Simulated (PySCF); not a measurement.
Job file and geometry (Å, from GFN2-xTB) of an NMR shielding run on `CC1=C[SiH2][C@H]1BCCCl`, C6H12BClSi, PySCF 2.14.0, density-fitted response routines, GIAO PBE0/pcSseg-1 NMR shielding, non-relativistic, gas phase; density fitting, a coarse starting grid and PySCF grid level 2 are the driver's defaults:

```
$ OMP_NUM_THREADS=1 python probes_run.py task.json out

{"job": {"kind": "nmr", "xc": "PBE0", "basis": "pcSseg-1"}, "charge": 0, "multiplicity": 1}
C     -2.548247    -1.503859    -0.568271
C     -1.936009    -0.212134    -0.169993
C     -2.452986     0.821356     0.513036
Si    -0.905286     1.874678     0.434722
C     -0.514034     0.164416    -0.490311
B      0.652101    -0.480188     0.252766
C      2.137313    -0.297376    -0.296197
C      3.182294    -0.072525     0.786937
Cl     2.850660     1.447744     1.664204
H     -2.019933    -2.324376    -0.081585
H     -3.599659    -1.543134    -0.290667
H     -2.456160    -1.648958    -1.644960
H     -3.446051     0.892525     0.927877
H     -0.192294     2.204509     1.662518
H     -0.870093     2.990335    -0.514011
H     -0.357846     0.322706    -1.558671
H      0.480699    -1.077951     1.249162
H      2.424581    -1.213842    -0.823763
H      2.208910     0.511764    -1.027203
H      4.190343     0.027963     0.381940
H      3.162777    -0.866711     1.533040
```

Q: Write the output of this run.

A: 
```
coarse grid: 18296 points
cycle   1  E = -1009.5810232739  dE =  9.471e-01  |g| = 5.178e-01  |ddm| = 4.132e+00
cycle   2  E = -1009.5613455039  dE =  1.968e-02  |g| = 5.861e-01  |ddm| = 1.150e+00
cycle   3  E = -1009.6549252415  dE = -9.358e-02  |g| = 5.998e-02  |ddm| = 6.853e-01
cycle   4  E = -1009.6557159960  dE = -7.908e-04  |g| = 3.065e-02  |ddm| = 9.767e-02
cycle   5  E = -1009.6559423900  dE = -2.264e-04  |g| = 6.584e-03  |ddm| = 3.224e-02
cycle   6  E = -1009.6559513835  dE = -8.993e-06  |g| = 2.935e-03  |ddm| = 9.323e-03
final grid: 166592 points
cycle   7  E = -1009.7068907031  dE = -4.516e-05  |g| = 9.534e-03  |ddm| = 3.385e-02
cycle   8  E = -1009.7068743408  dE =  1.636e-05  |g| = 1.238e-02  |ddm| = 2.011e-02
cycle   9  E = -1009.7069134530  dE = -3.911e-05  |g| = 1.790e-03  |ddm| = 1.191e-02
cycle  10  E = -1009.7069141907  dE = -7.377e-07  |g| = 4.874e-04  |ddm| = 2.049e-03
cycle  11  E = -1009.7069142519  dE = -6.119e-08  |g| = 1.090e-04  |ddm| = 6.249e-04
cycle  12  E = -1009.7069142547  dE = -2.777e-09  |g| = 3.146e-05  |ddm| = 1.290e-04
cycle  13  E = -1009.7069142549  dE = -2.360e-10  |g| = 5.901e-06  |ddm| = 2.921e-05
converged SCF energy = -1009.7069142549

GIAO shielding tensors (ppm)
atom      isotropic    diamagn.    paramagn.     s11        s22        s33       span
  0 C      158.751     245.254     -86.504    142.282    146.872    187.098     44.817
  1 C        4.945     265.314    -260.368   -119.933     -6.496    141.265    261.197
  2 C       58.559     255.823    -197.265    -37.794     60.605    152.865    190.659
  3 Si     405.247     880.279    -475.031    363.254    397.757    454.730     91.476
  4 C      126.354     257.019    -130.665     83.712    134.412    160.938     77.226
  5 B       24.171     192.164    -167.992    -44.614      1.409    115.719    160.333
  6 C      152.142     252.624    -100.482    129.555    151.844    175.027     45.471
  7 C      135.792     245.080    -109.289    110.096    135.688    161.592     51.496
  8 Cl     829.577    1147.339    -317.762    651.128    785.862   1051.741    400.613
  9 H       29.520      29.606      -0.086     25.682     28.710     34.169      8.488
 10 H       29.499      27.586       1.913     25.805     27.857     34.834      9.029
 11 H       29.655      28.800       0.856     26.039     28.442     34.485      8.446
 12 H       25.912      32.572      -6.660     24.745     25.228     27.763      3.019
 13 H       26.743      29.031      -2.289     22.781     26.742     30.704      7.923
 14 H       26.832      29.359      -2.527     24.279     24.669     31.547      7.268
 15 H       28.127      35.359      -7.232     25.812     28.814     29.755      3.944
 16 H       24.678      32.413      -7.735     17.818     26.973     29.242     11.424
 17 H       30.435      31.552      -1.117     25.289     28.945     37.073     11.785
 18 H       29.979      33.189      -3.210     27.371     29.806     32.760      5.389
 19 H       27.877      27.333       0.544     21.898     27.179     34.554     12.656
 20 H       27.767      28.653      -0.885     22.650     26.777     33.876     11.226
```

Size and cost of the density-fitted run: 227 basis functions, 93 s wall time on 1 thread of an Arm Neoverse N1, shared host; peak memory 1.1 GiB.
